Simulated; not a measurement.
Nudged elastic band run: CH5Cl2Ga

Input:

```yaml
crystal:
  periodic: [false, false, false]
  atoms:
    - { symbol: Ga, position_ang: [0.012731, -0.441422, 0.023003] }
    - { symbol: Cl, position_ang: [-0.058531, -0.900258, 2.129837] }
    - { symbol: C, position_ang: [1.686744, -0.078853, -0.929307] }
    - { symbol: H, position_ang: [2.119505, -1.022801, -1.26827] }
    - { symbol: H, position_ang: [1.509242, 0.547461, -1.803019] }
    - { symbol: H, position_ang: [2.407261, 0.407523, -0.271759] }
    - { symbol: Cl, position_ang: [-1.907108, -0.476912, -0.957043] }
    - { symbol: H, position_ang: [-0.192769, 2.773653, 0.757267] }
    - { symbol: H, position_ang: [-0.128374, 2.44771, 1.426892] }
basis:
  gaussian: { orbitals: def2-SVP }
hamiltonian:
  xc: hf
neb:
  order_check: false
  images: 9
  f_tol: 0.05
  max_iterations: 60
  final_atoms:
    - { symbol: Ga, position_ang: [0.15493845, 1.08012386, -0.46352883] }
    - { symbol: Cl, position_ang: [0.14413508, 0.21689295, 2.54888496] }
    - { symbol: C, position_ang: [1.74004641, 0.05237439, -1.02453419] }
    - { symbol: H, position_ang: [1.57836197, -1.019129, -0.90172379] }
    - { symbol: H, position_ang: [1.94749814, 0.24437721, -2.08111511] }
    - { symbol: H, position_ang: [2.62426715, 0.34500809, -0.45488514] }
    - { symbol: Cl, position_ang: [-1.76860742, 0.00415705, -0.54919892] }
    - { symbol: H, position_ang: [0.00969294, 2.60641977, -0.16336459] }
    - { symbol: H, position_ang: [-0.98163171, -0.27412333, 2.1970666] }
  initial_path:
    images:
      - { positions_ang: [[0.012731, -0.441422, 0.023003], [-0.058531, -0.900258, 2.129837], [1.686744, -0.078853, -0.929307], [2.119505, -1.022801, -1.26827], [1.509242, 0.547461, -1.803019], [2.407261, 0.407523, -0.271759], [-1.907108, -0.476912, -0.957043], [-0.192769, 2.773653, 0.757267], [-0.128374, 2.44771, 1.426892]] }
      - { positions_ang: [[0.01047771, -0.35370403, 0.01811149], [-0.04751211, -0.7212161, 2.22157757], [1.69299863, -0.0619209, -0.94108581], [2.10614228, -1.02598836, -1.24634839], [1.52360538, 0.54077242, -1.83550068], [2.42259714, 0.43539686, -0.29630467], [-1.91292491, -0.38366744, -0.99066047], [-0.20252432, 2.56985869, 0.72367177], [-0.14415881, 2.25656987, 1.45414019]] }
      - { positions_ang: [[0.00822442, -0.26598607, 0.01321998], [-0.03649321, -0.54217421, 2.31331815], [1.69925326, -0.04498881, -0.95286461], [2.09277955, -1.02917573, -1.22442678], [1.53796877, 0.53408385, -1.86798237], [2.43793327, 0.46327072, -0.32085035], [-1.91874182, -0.29042288, -1.02427794], [-0.21227964, 2.36606437, 0.69007653], [-0.15994362, 2.06542974, 1.48138839]] }
      - { positions_ang: [[0.00597113, -0.1782681, 0.00832847], [-0.02547432, -0.36313231, 2.40505872], [1.70550789, -0.02805671, -0.96464342], [2.07941683, -1.03236309, -1.20250517], [1.55233215, 0.52739527, -1.90046405], [2.45326941, 0.49114458, -0.34539602], [-1.92455872, -0.19717831, -1.05789541], [-0.22203495, 2.16227006, 0.6564813], [-0.17572842, 1.87428961, 1.50863658]] }
      - { positions_ang: [[0.00371784, -0.09055013, 0.00343696], [-0.01445542, -0.18409041, 2.49679929], [1.71176252, -0.01112462, -0.97642223], [2.06605411, -1.03555045, -1.18058356], [1.56669554, 0.52070669, -1.93294573], [2.46860555, 0.51901844, -0.36994169], [-1.93037563, -0.10393375, -1.09151288], [-0.23179027, 1.95847575, 0.62288607], [-0.19151323, 1.68314949, 1.53588477]] }
      - { positions_ang: [[0.00146456, -0.00283217, -0.00145455], [-0.00343653, -0.00504851, 2.58853986], [1.71801715, 0.00580748, -0.98820104], [2.05269138, -1.03873782, -1.15866195], [1.58105892, 0.51401811, -1.96542742], [2.48394169, 0.5468923, -0.39448736], [-1.93619254, -0.01068919, -1.12513035], [-0.24154559, 1.75468144, 0.58929083], [-0.20729804, 1.49200936, 1.56313296]] }
      - { positions_ang: [[0.03215933, 0.21375904, -0.09386941], [0.02607779, 0.03933978, 2.58060888], [1.72242301, 0.01512086, -0.99546767], [1.9578255, -1.03481605, -1.10727432], [1.65434676, 0.46008993, -1.98856496], [2.51200678, 0.50651546, -0.40656692], [-1.90267552, -0.00771994, -1.00994406], [-0.19129789, 1.9250291, 0.43875975], [-0.36216477, 1.13878282, 1.68991969]] }
      - { positions_ang: [[0.06285411, 0.43035024, -0.18628426], [0.05559211, 0.08372807, 2.5726779], [1.72682886, 0.02443424, -1.0027343], [1.86295962, -1.03089429, -1.05588668], [1.72763461, 0.40616175, -2.01170249], [2.54007187, 0.46613862, -0.41864647], [-1.86915849, -0.0047507, -0.89475778], [-0.14105018, 2.09537677, 0.28822866], [-0.51703151, 0.78555628, 1.81670642]] }
      - { positions_ang: [[0.09354889, 0.64694145, -0.27869912], [0.08510644, 0.12811637, 2.56474692], [1.73123471, 0.03374763, -1.01000093], [1.76809374, -1.02697253, -1.00449905], [1.80092245, 0.35223357, -2.03484003], [2.56813696, 0.42576178, -0.43072603], [-1.83564147, -0.00178145, -0.77957149], [-0.09080248, 2.26572444, 0.13769758], [-0.67189824, 0.43232974, 1.94349315]] }
      - { positions_ang: [[0.12424367, 0.86353266, -0.37111397], [0.11462076, 0.17250466, 2.55681594], [1.73564056, 0.04306101, -1.01726756], [1.67322785, -1.02305076, -0.95311142], [1.8742103, 0.29830539, -2.05797757], [2.59620206, 0.38538493, -0.44280558], [-1.80212445, 0.0011878, -0.66438521], [-0.04055477, 2.4360721, -0.01283351], [-0.82676498, 0.07910321, 2.07027988]] }
      - { positions_ang: [[0.15493845, 1.08012386, -0.46352883], [0.14413508, 0.21689295, 2.54888496], [1.74004641, 0.05237439, -1.02453419], [1.57836197, -1.019129, -0.90172379], [1.94749814, 0.24437721, -2.08111511], [2.62426715, 0.34500809, -0.45488514], [-1.76860742, 0.00415705, -0.54919892], [0.00969294, 2.60641977, -0.16336459], [-0.98163171, -0.27412333, 2.1970666]] }
```

Launched with:

```bash
$ dft run input.yaml --threads 2 --pin off --max-ram 3072MiB --backend cpu --events-out ev --progress --plain --runs-dir out
```

Output, in part (warnings, iteration lines, the closing report on the highest movable image, with atoms numbered from 0):

```
NEB end point (image 0): max|allowed force component| = 2.258e-2 eV/Å (the criterion of neb.relax_end_points is 1.000e-2)
NEB end point (image 10): max|allowed force component| = 2.180e-2 eV/Å (the criterion of neb.relax_end_points is 1.000e-2)
NEB iter   1: max|band force component| = 1.403e1 eV/Å  barrier→ = 3.4180 eV  barrier← = 2.5888 eV  Δτ_max = 0.2000 Å  (358 SCF iters)
NEB iter   2: max|band force component| = 4.502e0 eV/Å  barrier→ = 1.7313 eV  barrier← = 0.9021 eV  Δτ_max = 0.1995 Å  (285 SCF iters)
NEB iter   3: max|band force component| = 1.606e0 eV/Å  barrier→ = 1.9581 eV  barrier← = 1.1290 eV  Δτ_max = 0.1986 Å  (281 SCF iters)
NEB iter   4: max|band force component| = 1.340e0 eV/Å  barrier→ = 2.0071 eV  barrier← = 1.1780 eV  Δτ_max = 0.1986 Å  (282 SCF iters)
NEB iter   5: max|band force component| = 2.776e0 eV/Å  barrier→ = 1.8512 eV  barrier← = 1.0221 eV  Δτ_max = 0.1013 Å  (284 SCF iters)
NEB iter   6: max|band force component| = 5.853e-1 eV/Å  barrier→ = 1.7968 eV  barrier← = 0.9676 eV  Δτ_max = 0.1919 Å  (275 SCF iters)
NEB iter   7: max|band force component| = 1.056e0 eV/Å  barrier→ = 1.9468 eV  barrier← = 1.1177 eV  Δτ_max = 0.0998 Å  (274 SCF iters)
NEB iter   8: max|band force component| = 4.545e-1 eV/Å  barrier→ = 1.9231 eV  barrier← = 1.0940 eV  CI = image 4  Δτ_max = 0.1112 Å  (279 SCF iters)
NEB iter   9: max|band force component| = 2.883e-1 eV/Å  barrier→ = 1.9018 eV  barrier← = 1.0727 eV  CI = image 4  Δτ_max = 0.0795 Å  (282 SCF iters)
NEB iter  10: max|band force component| = 1.380e-1 eV/Å  barrier→ = 1.8936 eV  barrier← = 1.0645 eV  CI = image 4  Δτ_max = 0.0350 Å  (288 SCF iters)
NEB iter  11: max|band force component| = 8.492e-2 eV/Å  barrier→ = 1.8904 eV  barrier← = 1.0613 eV  CI = image 4  Δτ_max = 0.0222 Å  (283 SCF iters)
NEB iter  12: max|band force component| = 4.479e-2 eV/Å  barrier→ = 1.8900 eV  barrier← = 1.0609 eV  CI = image 4  Δτ_max = 0.0000 Å  (537 SCF iters)
Total energy: -78436.57572140 eV, -2882.4909915410 hartree
Atom 0 at    -0.034011     0.436338    -0.171154 Å, force     0.044486    -0.000789    -0.003889 eV/Å
Atom 1 at    -0.008830    -0.112312     2.290499 Å, force     0.000026     0.011210     0.012741 eV/Å
Atom 2 at     1.713859     0.051204    -0.970242 Å, force    -0.008427     0.003245     0.007492 eV/Å
Atom 3 at     1.920811    -1.017325    -0.895354 Å, force    -0.002042    -0.008459    -0.002926 eV/Å
Atom 4 at     1.719762     0.329516    -2.025008 Å, force    -0.002423     0.008136    -0.003210 eV/Å
Atom 5 at     2.505552     0.595798    -0.455747 Å, force     0.004624     0.001693     0.003495 eV/Å
Atom 6 at    -1.954305    -0.153901    -0.955009 Å, force    -0.034351    -0.008210    -0.013722 eV/Å
Atom 7 at    -0.236168     1.891087     0.710509 Å, force    -0.002245     0.004124     0.004708 eV/Å
Atom 8 at    -0.177970     1.235697     1.579106 Å, force     0.000351    -0.010950    -0.004688 eV/Å
Dipole moment:     0.474704     0.278785    -0.180565 e Å
```

It converged. Neighbouring images differ by up to 1.2 eV, so the band resolves the path poorly. A vibrational analysis at the climbing image gives one clearly imaginary mode, 1518i cm⁻¹: a first-order saddle point. The orbitals stay closed-shell, which can raise the energy where a bond breaks towards radicals; this wasn't checked here.

Final band (atoms are numbered from 1 in the order of the input):

```tsv
image	path coordinate (Å)	energy (eV)	Ga1–Cl2 (Å)	H8–H9 (Å)	Ga1–H8 (Å)
0	0.00	0.00	2.16	0.75	3.30
1	0.59	0.01	2.16	0.75	2.95
2	1.18	0.11	2.17	0.75	2.47
3	1.78	0.67	2.26	0.77	2.03
4	2.37	1.89	2.52	1.09	1.71
5	2.96	1.20	2.86	1.75	1.59
6	3.55	0.95	3.05	2.40	1.57
7	4.15	0.89	3.12	3.08	1.57
8	4.74	0.88	3.11	3.43	1.56
9	5.33	0.85	3.12	3.68	1.56
10	5.92	0.83	3.13	3.85	1.56
```

The run took 2 min on 2 threads of Intel(R) Xeon(R) 6975P-C (Granite Rapids) (shared host), peak memory 0.27 GiB.
